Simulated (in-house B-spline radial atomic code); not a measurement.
The outermost shell (largest non-relativistic mean radius) with and without relativity; Dirac values are averaged over j. Computed with a B-spline radial code for spherical atoms: non-relativistic Hartree-Fock and Dirac-Hartree-Fock, averages of the configuration (point nuclei without relativity, finite nuclei with it).

For ions that NIST doesn't list, the configuration is carried over from the isoelectronic series.

```csv
ion,configuration,outermost shell,radius non-relativistic (bohr),radius Dirac (bohr),radius change (%),level non-relativistic (eV),level Dirac (eV),spin-orbit splitting (eV)
Fe5+,[Ar] 3d3,3d,0.86044,0.86291,0.28762,-98.705,-98.254,0.20575
Sr5+,[Ar] 3d10 4s2 4p3,4p,1.4176,1.4092,-0.59153,-86.645,-86.993,1.4952
Pd5+,[Kr] 4d5,?,?,?,?,?,?,?
Ac5+,[Xe] 4f14 5d10 6s2 6p4,?,?,?,?,?,?,?
Am5+,[Rn] 5f4,6p,1.6648,1.5809,-5.0444,-79.477,-83.799,14.132
Cm5+,[Rn] 5f5,6p,1.6406,1.5531,-5.3357,-80.696,-85.469,15.107
Fl5+,[Rn] 5f14 6d7 7s2,7s,2.3397,1.9001,-18.791,-55.345,-70.097,-
```

Problem. Fill in the row of Pd5+.

Solution. outermost shell: 4d; radius non-relativistic (bohr): 1.1966; radius Dirac (bohr): 1.2038; radius change (%): 0.60659; level non-relativistic (eV): -83.288; level Dirac (eV): -82.426; spin-orbit splitting (eV): 0.66331.

Problem. Fill in the row of Ac5+.

Solution. outermost shell: 6p; radius non-relativistic (bohr): 1.8962; radius Dirac (bohr): 1.8259; radius change (%): -3.7093; level non-relativistic (eV): -67.922; level Dirac (eV): -70.102; spin-orbit splitting (eV): 8.3687.

Time and hardware: 14 timed runs behind this took 0.05 to 2.1 s of wall time each (median 0.64 s), on one thread (processor not recorded).
